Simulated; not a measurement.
# A barrier at the coupled-cluster level

Start structure (C$_{3}$H$_{9}$Al, closed shell), relaxed at PBE0-D4/def2-TZVP:

Al1  (-0.212, 0.842, 1.825)
C2  (0.230, 1.051, -0.074)
C3  (-0.319, -0.036, -0.997)
C4  (0.255, -1.406, -0.677)
H5  (-1.411, -0.078, -0.915)
H6  (-1.459, -0.045, 2.264)
H7  (0.630, 1.598, 2.944)
H8  (-0.148, 2.039, -0.378)
H9  (1.320, 1.126, -0.182)
H10  (-0.105, 0.205, -2.045)
H11  (-0.001, -1.714, 0.344)
H12  (-0.126, -2.177, -1.351)
H13  (1.346, -1.403, -0.758)
(Å)

The step: C₃H₉Al ([CH3][CH2][CH2][AlH2]) → C₃H₆ (C=CC) + AlH₃; bonds formed: Al1–H5; bonds broken: Al1–C2, C3–H5. Program: an electronic-structure code. Basis: def2-TZVPP and def2-QZVPP. Cores are frozen in the correlated methods. Extrapolation: Hartree–Fock as exp(−7.88 √X), correlation as X^−2.97. Energies below are by CCSD(T) at an estimated basis limit (MP2 extrapolated from triple and quadruple zeta, plus CCSD(T) − MP2 in triple zeta).

What are the electronic barrier and the energy of the step, from the start structure to the end structure? (To be estimated.)

The calculation gives: Barrier 1.261 eV; step energy 0.717 eV (uphill); reverse barrier, their difference, 0.545 eV. Barrier and step energy count from the start structure, the reverse barrier from the end structure.

The saddle point: One imaginary mode of 683i cm⁻¹.
| pair | start (Å) | saddle (Å) | end (Å) |
| --- | --- | --- | --- |
| Al1–H5 | 3.13 | 1.66 | 1.60 |
| Al1–C2 | 1.96 | 2.12 | 2.45 |
| C3–H5 | 1.10 | 1.75 | 2.77 |

Zero-point energy (harmonic, PBE0-D4): ZPE is 2.876 eV at the start and 2.771 eV at the saddle, so the barrier goes from 1.261 to 1.156 eV.

T1 diagnostic: at most 0.015.

Such eliminations are a main way in which metal alkyl precursors decompose in metal-organic vapour deposition.

Labels in which every atom is bracketed show which atoms are joined, not bond orders.

For scale, one of the runs: CCSD(T)/def2-TZVPP, 261 basis functions (an equivalent command: `dft run in.yaml --threads 4`). Time: 100 s of wall clock on 4 CPU threads; the host was shared. Peak host memory: 6.1 GiB.
